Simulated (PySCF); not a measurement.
bromine (Br2), singlet, at a GFN2-xTB geometry, with bond 2-1 at 2.4 times its length.

Here is a job for PySCF.
```python
from pyscf import gto, scf, mcscf
import numpy

mol = gto.Mole()
mol.atom = '''
    Br   -0.00000000   -0.00000000   -1.14058940
    Br    0.00000000    0.00000000    4.33423972
'''
mol.basis = '6-31g*'
mol.verbose = 4
mol.build()

mf = scf.RHF(mol)
mf.kernel()
mc = mcscf.CASSCF(mf, 8, 10)
mc.fix_spin_(ss=0.0)
mc.kernel()
occ = numpy.linalg.eigvalsh(mc.fcisolver.make_rdm1(mc.ci, mc.ncas, mc.nelecas))[::-1]
ss = mc.fcisolver.spin_square(mc.ci, mc.ncas, mc.nelecas)[0]
print('natural occupations', occ.round(4), ' <S^2>', round(ss, 4))
```

**Question.** What does this run give for the nuclear repulsion energy, SCF-reference Mulliken (on the basis functions themselves) charges in atom order, SCF-reference HOMO energy, natural occupations of the active orbitals, SCF-reference dipole moment?

**Answer.** 
| Item | Result |
|---|---|
| nuclear repulsion energy | 118.4041 Eh |
| SCF-reference Mulliken (on the basis functions themselves) charges in atom order | Br1 0.00, Br2 0.00 |
| SCF-reference HOMO energy | -9.19 eV |
| natural occupations of the active orbitals | 2.00, 2.00, 2.00, 1.99, 1.00, 1.00, 0.01, 0.01 |
| SCF-reference dipole moment | 0.00 D |

**Question.** Roughly what does it cost on one core?

**Answer.** very roughly 30 core-seconds.
